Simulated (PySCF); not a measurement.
Al(H)(OH)2(AsH3) (AlAsH6O2), SMILES [AsH3].[OH][AlH][OH] (of its parts, which are bonded in the computed structure), neutral, multiplicity 1. Atoms are numbered in the order given.

```xyz
10

Al    -0.7236     0.1311     1.2796
H     -1.3971    -1.2525     1.6320
O      0.5734     0.7920     2.1944
H      0.9766     0.3590     2.9517
O     -1.6330     1.2416     0.3253
H     -1.4142     2.1776     0.2863
As     0.5276    -0.5315    -1.0958
H      1.6390    -1.4897    -1.5028
H      1.1019     0.6866    -1.7945
H     -0.4330    -0.9143    -2.2049
```
Charge 0, spin multiplicity 1.

Coordinates come from a B3LYP-D3(BJ)/def2-SVP optimisation. The structure was generated by enumeration; whether it is a known compound was not checked. Other conformers were not sampled.

Calculation: PySCF with B3LYP-D3(BJ)/def2-SVP.

Frequencies are harmonic and unscaled.

**Question.** List the normal modes with their intensities. (An estimate is asked for; the answer gives what the named calculation found.)

**Answer.** 
```tsv
mode	ν (cm⁻¹)	IR (km/mol)	Raman (Å⁴/amu)	depolarisation	moving atoms (share of kinetic energy)
1	60	3.0	0.4	0.60	O 69 %, H 18 %
2	93	3.7	0.1	0.70	O 45 %, H 31 %, As 21 %
3	117	0.1	0.1	0.55	H 82 %, O 11 %
4	148	7.9	0.7	0.17	Al 50 %, H 35 %, As 13 %
5	226	29.8	0.9	0.74	O 44 %, H 39 %, Al 16 %
6	264	54.9	2.1	0.75	H 93 %
7	271	18.7	2.1	0.73	H 71 %, O 19 %, Al 8 %
8	307	79.3	1.6	0.74	H 58 %, Al 20 %, O 18 %
9	317	103.1	1.4	0.70	H 91 %
10	537	194.8	5.2	0.60	H 92 %
11	582	307.7	7.5	0.47	H 87 %
12	603	160.6	1.8	0.39	H 69 %, O 30 %
13	701	80.9	11.2	0.51	H 80 %, O 18 %
14	770	72.8	9.0	0.04	O 56 %, Al 25 %, H 19 %
15	898	145.0	2.1	0.60	Al 49 %, O 42 %, H 10 %
16	927	48.7	32.4	0.57	H 95 %
17	1014	15.0	41.0	0.75	H 99 %
18	1015	12.1	44.7	0.75	H 99 %
19	1952	180.4	122.0	0.15	H 96 %
20	2216	118.1	395.7	0.16	H 99 %
21	2250	54.6	192.6	0.34	H 99 %
22	2262	54.6	156.4	0.71	H 99 %
23	3908	67.0	110.0	0.24	H 94 %
24	3923	73.3	122.3	0.26	H 94 %
```
